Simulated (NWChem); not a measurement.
```csv
,SMILES,formula,geometry optimised at
A,OC[Si](F)(F)F,CH3F3OSi,B3LYP/6-31G* (spherical d)
B,C=CC[SiH3],C3H8Si,PBE0/def2-SVP
C,C1C(C1)[SiH3],C3H8Si,PBE0/def2-SVP
D,CO[Si](F)(F)F,CH3F3OSi,B3LYP/6-31G* (spherical d)
```

Rank by dipole moment, lowest first, as NWChem gives it at CAM-B3LYP/def2-TZVP. Flexible species stand in one conformer each, which need not be the lowest.

B (0.54 D), C (0.91 D), A (1.88 D), D (2.52 D)
